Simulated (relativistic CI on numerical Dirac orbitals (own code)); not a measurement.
**Electric-dipole transitions in Mc LV**

Calculated at this level of theory: Dirac-Coulomb-Breit CI, orbitals from a KLI potential per configuration, QED by a radiative potential, unscaled Slater integrals (own radial code, finite nucleus).

Configurations in the expansion (outside the closed core [Kr]): 4d10 4f14 5s, 4d10 4f14 5p, 4d10 4f14 5d, 4d10 4f13 5s2, 4d10 4f14 5f, 4d10 4f14 5g, 4d10 4f13 5s 5p, 4d9 4f14 5s2, 4d10 4f14 6s, 4d10 4f13 5s 5d, 4d10 4f14 6p, 4d9 4f14 5s 5p, 4d10 4f13 5s 5f, 4d10 4f14 6d, 4d10 4f13 5s 6s, 4d10 4f14 6f, 4d10 4f13 5s 5g. Double excitations out of closed p, d and f shells are left out; levels of such configurations are missing from the list, as are those of other unlisted configurations, and high levels can miss mixing partners.

```tsv
λ vac (Å)	Lower	Upper	A (s⁻¹)	gf	Branching (%)
7.5668	4d10 4f14 5s 2S_1/2 [1]	4d10 4f13 5s 5g 2P°_3/2 [219]	4.54e+14	1.56e+01	99.7
7.5698	4d10 4f14 5s 2S_1/2 [1]	4d10 4f13 5s 5g 2P°_1/2 [218]	4.56e+14	7.83e+00	99.7
7.8702	4d10 4f14 5s 2S_1/2 [1]	4d9 4f14 5s 5p 4D°_3/2 [188]	3.87e+13	1.44e+00	87.5
18.718	4d10 4f13 5s2 2F°_5/2 [5]	4d9 4f14 5s2 2D_3/2 [68]	1.06e+13	2.23e+00	100.0
18.755	4d10 4f13 5s 5p 2G_7/2 [11]	4d9 4f14 5s 5p 2F°_5/2 [84]	8.77e+12	2.77e+00	86.8
19.456	4d10 4f13 5s 5p 4G_11/2 [16]	4d10 4f13 5s 6s 4F°_9/2 [148]	7.51e+12	4.26e+00	45.9
19.831	4d10 4f14 5p 2P°_3/2 [4]	4d10 4f14 6s 2S_1/2 [43]	1.19e+13	1.41e+00	74.7
22.129	4d10 4f13 5s2 2F°_7/2 [3]	4d9 4f14 5s2 2D_5/2 [34]	7.59e+12	3.34e+00	94.8
22.138	4d10 4f13 5s 5p 4D_7/2 [6]	4d9 4f14 5s 5p 4D°_5/2 [44]	8.83e+12	3.89e+00	98.0
22.145	4d10 4f13 5s 5p 2G_7/2 [8]	4d9 4f14 5s 5p 2F°_5/2 [46]	6.80e+12	3.00e+00	81.0
22.205	4d10 4f13 5s 5p 2G_9/2 [7]	4d9 4f14 5s 5p 2F°_7/2 [45]	6.18e+12	3.65e+00	83.4
22.273	4d10 4f13 5s 5p 4G_11/2 [16]	4d9 4f14 5s 5p 4F°_9/2 [138]	4.77e+12	3.55e+00	85.1
23.494	4d10 4f13 5s 5p 4D_7/2 [6]	4d10 4f13 5s 5d 4F°_7/2 [38]	4.72e+12	3.12e+00	70.0
23.514	4d10 4f13 5s 5p 4D_7/2 [6]	4d10 4f13 5s 5d 2H°_9/2 [37]	4.58e+12	3.80e+00	55.8
23.583	4d10 4f13 5s 5p 4G_5/2 [10]	4d10 4f13 5s 5d 4H°_7/2 [48]	6.06e+12	4.05e+00	73.8
23.586	4d10 4f13 5s 5p 2G_7/2 [11]	4d10 4f13 5s 5d 2G°_7/2 [55]	4.10e+12	2.74e+00	49.7
23.622	4d10 4f13 5s 5p 2D_5/2 [12]	4d10 4f13 5s 5d 2G°_7/2 [55]	3.77e+12	2.53e+00	45.7
23.648	4d10 4f13 5s 5p 2G_9/2 [7]	4d10 4f13 5s 5d 2G°_9/2 [41]	3.59e+12	3.01e+00	45.1
23.651	4d10 4f13 5s 5p 2G_7/2 [8]	4d10 4f13 5s 5d 2G°_7/2 [42]	3.66e+12	2.45e+00	47.4
23.658	4d10 4f13 5s 5p 2D_5/2 [9]	4d10 4f13 5s 5d 2G°_7/2 [42]	3.23e+12	2.17e+00	41.9
23.663	4d10 4f13 5s 5p 2G_7/2 [8]	4d10 4f13 5s 5d 2G°_9/2 [41]	3.96e+12	3.33e+00	49.7
23.782	4d10 4f13 5s 5p 2G_7/2 [11]	4d10 4f13 5s 5d 2H°_9/2 [52]	7.81e+12	6.62e+00	98.6
23.785	4d10 4f13 5s 5p 2D_5/2 [9]	4d10 4f13 5s 5d 2F°_5/2 [40]	5.14e+12	2.62e+00	85.7
23.802	4d10 4f13 5s 5p 2G_9/2 [7]	4d10 4f13 5s 5d 2H°_11/2 [39]	7.82e+12	7.97e+00	98.7
23.924	4d10 4f13 5s 5p 2G_7/2 [8]	4d10 4f13 5s 5d 2H°_9/2 [37]	2.46e+12	2.11e+00	29.9
23.965	4d10 4f14 5p 2P°_1/2 [2]	4d10 4f14 5d 2D_3/2 [14]	7.86e+12	2.71e+00	98.9
26.640	4d10 4f13 5s2 2F°_7/2 [3]	4d10 4f13 5s 5p 2F_7/2 [23]	7.65e+12	6.51e+00	100.0
26.659	4d10 4f13 5s2 2F°_5/2 [5]	4d10 4f13 5s 5p 2F_5/2 [33]	7.55e+12	4.83e+00	99.2
26.793	4d10 4f13 5s2 2F°_5/2 [5]	4d10 4f13 5s 5p 2G_7/2 [32]	7.38e+12	6.36e+00	100.0
26.815	4d9 4f14 5s2 2D_5/2 [34]	4d9 4f14 5s 5p 2D°_5/2 [147]	7.78e+12	5.03e+00	60.0
26.816	4d10 4f13 5s2 2F°_7/2 [3]	4d10 4f13 5s 5p 2G_9/2 [22]	7.43e+12	8.01e+00	100.0
26.917	4d10 4f13 5s2 2F°_5/2 [5]	4d10 4f13 5s 5p 2D_3/2 [31]	6.68e+12	2.90e+00	100.0
26.932	4d10 4f13 5s2 2F°_7/2 [3]	4d10 4f13 5s 5p 2D_5/2 [21]	5.99e+12	3.91e+00	100.0
26.987	4d9 4f14 5s2 2D_5/2 [34]	4d9 4f14 5s 5p 2F°_7/2 [145]	7.40e+12	6.46e+00	55.5
27.173	4d10 4f14 5s 2S_1/2 [1]	4d10 4f14 5p 2P°_3/2 [4]	4.98e+12	2.21e+00	100.0
45.033	4d10 4f13 5s 5d 2H°_9/2 [37]	4d10 4f13 5s 5f 2I_11/2 [91]	1.71e+12	6.22e+00	89.8
45.221	4d10 4f14 5d 2D_3/2 [14]	4d10 4f14 5f 2F°_5/2 [24]	1.82e+12	3.35e+00	95.8
45.294	4d10 4f13 5s 5d 2H°_11/2 [39]	4d10 4f13 5s 5f 4I_13/2 [92]	1.77e+12	7.62e+00	95.3
51.103	4d10 4f13 5s 5p 4F_9/2 [20]	4d10 4f13 5s 5d 4G°_11/2 [59]	1.04e+12	4.91e+00	81.3
51.167	4d10 4f13 5s 5p 4G_11/2 [16]	4d10 4f13 5s 5d 4H°_13/2 [56]	1.27e+12	6.99e+00	100.0
51.168	4d10 4f13 5s 5p 2G_9/2 [27]	4d10 4f13 5s 5d 2H°_11/2 [74]	1.27e+12	5.98e+00	99.9
52.315	4d10 4f14 5p 2P°_3/2 [4]	4d10 4f14 5d 2D_5/2 [15]	1.20e+12	2.96e+00	99.6
52.690	4d10 4f13 5s 5d 4H°_13/2 [56]	4d10 4f13 5s 5f 4I_15/2 [100]	1.26e+12	8.39e+00	99.9
52.889	4d10 4f14 5d 2D_5/2 [15]	4d10 4f14 5f 2F°_7/2 [30]	1.26e+12	4.24e+00	99.8
53.113	4d10 4f13 5s 5p 2G_9/2 [22]	4d10 4f13 5s 5d 2H°_11/2 [63]	9.98e+11	5.06e+00	84.4
```

Terms are leading LS components. Brackets give the number of a level in order of energy, since labels repeat. The list gives strong lines, with weight on those to low levels, without lines whose two gauges differ by over a factor of 2.5. Levels whose partners in the same complex of configurations lie outside the list can be far off, and so can their lines. Rates are taken at the computed energies, electric ones in the length gauge.

At this charge energies of transitions that change n are usually good to better than 1 %, and those within a shell (Δn = 0) to a few per cent.

LS names give the leading component of a level, which can be under half, so a name can repeat, a term be missing and a line seem to break the LS rules.

Time and hardware: the calculation behind this needed 1.3 s of wall time on one thread of Arm Neoverse V1. The host was shared, so the time is rough.
